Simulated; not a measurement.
`C[SiH2]BO` + `C#CSS` → `C#CSS[SiH2]C` + `BO`  (cleavage of the Si–B bond)

Calculated with an electronic-structure code (gas phase, PBE0-D4/def2-TZVP geometries, no zero-point term in ΔE). CCSD(T)/CBS adds triple-zeta CCSD(T) − MP2 to the extrapolated MP2 energy (def2 sets, frozen cores). This one scheme is used for every species. Functionals use def2-TZVPP. B3LYP here is the variant with VWN-RPA as its local correlation; programs differ in this. One conformer a species, not always the lowest.

Problem. Is it downhill or uphill in electronic energy at CCSD(T)/CBS, and by how much? (An estimate is asked.)

Solution. Computed: Downhill: ΔE = -91.3 kJ/mol.

Problem. What do these levels give: PBE-D4, r2SCAN-D4, B2PLYP, r2SCAN, B3LYP, HF/def2-TZVPP, SCS-MP2/def2-TZVPP, CCSD(T)/def2-TZVPP, MP2/def2-QZVPP, SCS-MP2/def2-QZVPP, HF/CBS(def2), CCSD/CBS(def2)? (Estimate.)

Solution. Computed: PBE-D4 -81.7, r2SCAN-D4 -88.1, B2PLYP -88.4, r2SCAN -86.7, B3LYP -80.5, HF/def2-TZVPP -88.5, SCS-MP2/def2-TZVPP -95.5, CCSD(T)/def2-TZVPP -87.3, MP2/def2-QZVPP -102.9, SCS-MP2/def2-QZVPP -97.9, HF/CBS(def2) -89.0, CCSD/CBS(def2) -89.3 kJ/mol.

Largest T1 diagnostic among the species: 0.014.

From PBE to PBE0 (25 % exact exchange), in def2-TZVPP and without D4, ΔE moves by −4.1 kJ/mol. The D4 term adds −8.6 kJ/mol with B3LYP and −4.8 kJ/mol with PBE0; it sums over pairs of atoms, weighted by their polarisabilities, and B3LYP, whose exchange is more repulsive, gets the larger term.

Wall times of runs on species here (5 to 12 atoms): PBE0-D4/def2-TZVPP single point (4 runs), 0.65 to 3.9 s each on 2 threads, plus one NVIDIA H100 GPU for one of the runs; PBE0-D4/def2-TZVP vibrational analysis (3 runs), 13 s to 2.9 min each on 2 threads. They ran on various AMD EPYC and Arm Neoverse processors (where recorded). Some hosts and some GPUs were shared with other jobs. The program was a development build.
